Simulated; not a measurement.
Species: Rf IV. Configuration: [Rn] 5f13.5 6d0.5 7s1 (fractional occupations, a model configuration). Calculated with a radial shooting solver on a logarithmic mesh with Libxc functionals: Dirac Kohn-Sham, LDA (Slater exchange, Perdew-Wang correlation), spin-unpolarised, spherical densities, point nucleus; open shells are shared between the two j in proportion to 2j + 1.

Spin-orbit splittings of the eigenvalues, e(l+1/2) - e(l-1/2), with zeta = 2 splitting/(2l+1) and mean radii in bohr:

| shell | occ. | splitting (eV) | zeta (eV) | <r> j=l-1/2 | <r> j=l+1/2 |
|---|---|---|---|---|---|
| 2p | 6 | 7203 | 4802 | 0.03661 | 0.04864 |
| 3p | 6 | 1712 | 1142 | 0.1130 | 0.1345 |
| 3d | 10 | 317.3 | 126.9 | 0.1151 | 0.1211 |
| 4p | 6 | 473.3 | 315.5 | 0.2575 | 0.2980 |
| 4d | 10 | 81.62 | 32.65 | 0.2905 | 0.3018 |
| 4f | 14 | 23.20 | 6.628 | 0.2827 | 0.2880 |
| 5p | 6 | 127.7 | 85.15 | 0.5382 | 0.6220 |
| 5d | 10 | 18.61 | 7.442 | 0.6723 | 0.6999 |
| 5f | 13.5 | 3.069 | 0.8768 | 0.9132 | 0.9397 |
| 6p | 6 | 21.58 | 14.39 | 1.242 | 1.492 |
| 6d | 0.5 | 1.601 | 0.6405 | 2.026 | 2.127 |

The calculation behind this took 0.26 s (wall time) on one thread (processor not recorded).
